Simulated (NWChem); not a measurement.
Molecule: C3H4BNO; SMILES O=CB1C=NC1

```xyz
10

O      0.0903    -2.4464    -0.2456
C     -0.0942    -1.4610     0.4530
B     -0.0225    -0.0229    -0.2037
C      1.0794     1.0244    -0.2064
N      0.1877     1.8377     0.3074
C     -1.0661     1.1688    -0.2205
H     -0.3451    -1.5882     1.5364
H      2.1501     1.2062    -0.1413
H     -1.3266     1.5977    -1.1874
H     -1.9162     1.2131     0.4664
```
Atoms are numbered in this order, from 1.

Computed with NWChem. Medium grid unless said otherwise, to which SCAN and Minnesota functionals are sensitive. Geometry: optimised at B3LYP/6-31G* (spherical d). Hybrids' shares of exact exchange are those that their runs print; pure functionals count as 0. The functionals differ in more than this share.

```csv
row,share of exact exchange,highest occupied level (eV)
PBE/def2-SVP,0.00,-5.41
TPSSh/def2-SVP,0.10,-6.12
B3LYP/def2-SVP,0.20,-6.68
M06-2X/def2-SVP,0.54,-8.38
Hartree-Fock/def2-SVP,1.00,withheld
```

### Question
Fit a straight line of the last column on the one before it, predict the withheld value, and compare with the run.

### Answer

1. Means of the 4 shown rows: x = 0.210, y = -6.648. Slope Σ(x − x̄)(y − ȳ)/Σ(x − x̄)² = -0.8893/0.1652 = -5.383; intercept -5.517.
2. The shown rows scatter about the line by 0.079 (root mean square); the largest residual is +0.11, at PBE/def2-SVP.
3. At x = 1.00 (Hartree-Fock/def2-SVP; beyond the shown range) the line gives -10.90.
4. The run gives -10.62, +0.28 from the line, 3.5 times the scatter.
